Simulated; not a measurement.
A set of 12 reactions (group exchange), with CCSD(T)/CBS values in kJ/mol:

```tsv
reaction	ΔE
`N[SiH](F)S` + SiH₄ → `N[SiH]([SiH3])S` + H–F	159.4
`[CH3][AlH][O][SiH2][GaH2]` + `CNC` → `C[NH][GaH2]` + `[CH3][AlH][O][SiH2]C`	-131.1
`C=C=C(F)N[SiH3]` + `C#CC=S` → `[SiH3]C#CC=S` + `C=C=C(N)F`	11.2
`N#C[SiH](F)F` + CH₄ → `C[SiH](F)C#N` + H–F	135.2
`N[B]([SiH3])[GeH3]` + `[SbH3]` → `N[B]([SiH3])[SbH2]` + GeH₄	-14.1
`[CH3][AlH][Se]C` + `O[SiH3]` → `C[Se][SiH2]O` + `[CH3][AlH2]`	60.5
`C=C[Se][Sn]([CH3])([CH3])[CH3]` + `C[SiH3]` → `C=C[Se][SiH2]C` + `[CH3][SnH]([CH3])[CH3]`	33.4
`CO[SiH2]S[SiH2]F` + CH₄ → `C[SiH2]S[SiH2]F` + CH₃OH	96.1
`O[SiH]([SiH3])P` + `N[SiH2]F` → `N[SiH](F)P` + `O[SiH2][SiH3]`	7.8
`COB(O)F` + `COC(=N)[SiH2]F` → `COB(F)[SiH2]F` + `COC(=N)O`	176.9
`F[CH]([SiH3])[ZnH]` + `CCC` → `CC[CH2][ZnH]` + `FC[SiH3]`	7.9
`[NH2][SnH2][SiH2]O` + SiH₄ → `O[SiH2][SnH2][SiH3]` + NH₃	-30.4
```

Isolated molecules relaxed with PBE0-D4/def2-TZVP; ΔE leaves out vibrations. CCSD(T)/CBS is the MP2 limit (def2-TZVPP, def2-QZVPP) plus CCSD(T) − MP2 in def2-TZVPP, frozen cores. This one scheme is used for every species. DFT in def2-TZVPP. B3LYP here is the variant with VWN-RPA as its local correlation; programs differ in this. Elements past krypton have def2 core potentials. For Ga, Ge, Sb, Se, Sn outer-core shells are correlated without core-valence functions, which leaves a few kJ/mol of doubt a bond. Scalar relativity is left out up to krypton. One conformer a species, not always the lowest.

Give the mean, mean absolute and largest difference (level minus CCSD(T)/CBS, kJ/mol) for: PBE-D4, r2SCAN-D4, B3LYP-D4, ωB97X-V, ωB97M-V, B2PLYP, PBE, r2SCAN, PBE0, MP2/def2-TZVPP, CCSD(T)/def2-TZVPP, HF/def2-QZVPP, MP2/def2-QZVPP, SCS-MP2/def2-QZVPP. (Best estimate.)

The program gave:
```csv
level,mean,mean absolute,largest
PBE-D4,-5.1,9.5,-23.7
r2SCAN-D4,-0.7,4.3,-11.8
B3LYP-D4,1.6,3.9,10.1
ωB97X-V,-0.3,4.5,-16.2
ωB97M-V,0.7,3.7,10.5
B2PLYP,2.1,4.1,12.8
PBE,-5.0,9.9,-24.4
r2SCAN,-0.7,4.7,-11.9
PBE0,-4.2,8.4,-19.7
MP2/def2-TZVPP,0.4,3.5,-9.3
CCSD(T)/def2-TZVPP,0.4,2.3,-5.1
HF/def2-QZVPP,6.6,8.1,35.7
MP2/def2-QZVPP,0.3,3.6,-10.6
SCS-MP2/def2-QZVPP,2.2,4.0,11.7
```

The largest T1 diagnostic in the set is 0.016, for `C#CC=S` (customary mark 0.02).

CCSD(T)/CBS is a level of theory with its own doubt, and the functionals carry their triple-zeta basis error, so these figures describe this set and don't rank the functionals.

Wall-clock times of runs on species here (2 to 19 atoms): PBE-D4/def2-TZVPP single point (45 runs), 0.2 to 19 s each on 2 to 4 threads, plus one NVIDIA H100 GPU for 4 of the runs; B97M-V/def2-TZVPP single point (33 runs), 0.45 to 75 s each on 2 to 4 threads, plus one NVIDIA H100 GPU for 2 of the runs; CCSD(T)/def2-QZVPP single point (9 runs), 0.75 s to 6.2 min each on 2 threads, plus one NVIDIA H100 GPU for one of the runs; PBE0-D4/def2-TZVP vibrational analysis (32 runs), 1.2 s to 3.6 min each on 2 to 4 threads, plus one NVIDIA H100 GPU for one of the runs. They ran on various AMD EPYC, Arm Neoverse and Intel Xeon processors (where recorded). Some hosts and some GPUs were shared with other jobs. The program was a development build.
